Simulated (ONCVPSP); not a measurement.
Scattering properties, ONCV potential for thorium (Th)

* Element: Th
* Generator: ONCVPSP 4.0.1
* Type: optimised norm-conserving Vanderbilt (ONCV)
* Functional: PBE
* Relativity: scalar-relativistic
* Frozen core: [Xe] 4f14 5d10
* Valence charge: 12
* Reference configuration: 6s2 6p6 6d2 7s1 (charge +1)
* Partial waves: 6s+7s: rc 2.70 bohr, ncon 4, nbas 7, qcut 4.4 1/bohr, 2 projectors; 6p: rc 2.10 bohr, ncon 3, nbas 8, qcut 4.4 1/bohr, 2 projectors, debl 1.8 Ha; 6d: rc 2.60 bohr, ncon 4, nbas 9, qcut 3.3 1/bohr, 2 projectors, debl 3.7 Ha; f scattering state at 0.2 Ha: rc 2.90 bohr, ncon 4, nbas 8, qcut 4.3 1/bohr, 3 projectors, debl 2.5 Ha
* Local potential: polynomial inside 2.05 bohr (lpopt 5, dvloc0 1.5 Ha)
* Core correction: Teter function, fcfact 4.75, rcfact 1.4

In the f channel the program set the typed energies aside and used -0.360, 2.140, 4.640 Ha.

The phase is arctan(r·R′/R) of the radial function R(r), unwrapped; energies in Ha, scanned from -3 to 5 Ha. A pole is an energy at which the radial function vanishes at the test radius. The pseudo phase is shifted by a multiple of π to meet the all-electron one at the reference energy, and phase errors are pseudo minus all-electron; the curves can meet again beyond the range given. Levels narrower than the energy grid can be missing from the lists of poles.

```csv
channel,radius (bohr),reference energy (Ha),"poles, all-electron","poles, pseudo",unbroken range about the reference energy with phases within 0.05 rad,phase error 1 Ha above the reference energy (rad)
s,2.73,-0.35,"-1.81, 1.83","-1.81, 1.75, 3.26",below 2.4,-0.001
p,2.13,-1.08,0.08,0.08,below 2.5,-0.000
d,2.64,-0.32,"0.64, 5.00","0.63, 4.86",below 2.2,-0.003
f,2.94,-0.36,"-0.28, 1.90","-0.28, 1.90",below 0.2,-0.066
```

Note: no bound ghost flagged; GHOST(+) flagged for s at 79.9 eV.

Phases in the f channel:

```csv
E (Ha),all-electron,pseudo
-2.98,1.407,1.405
-2.54,1.390,1.388
-2.10,1.368,1.365
-1.66,1.334,1.330
-1.22,1.276,1.271
-0.78,1.125,1.114
-0.34,-1.367,-1.367
0.10,-2.035,-2.061
0.54,-3.359,-3.460
0.98,-4.387,-4.399
1.42,-4.603,-4.604
1.86,-4.705,-4.705
2.30,-4.788,-4.789
2.74,-4.911,-4.912
3.18,-5.374,-5.383
3.62,-7.335,-7.340
4.06,-7.665,-7.666
4.50,-7.759,-7.759
4.94,-7.809,-7.809
```

Timing: the ONCVPSP run behind this needed 4.9 s (wall time) on one thread (processor not recorded).
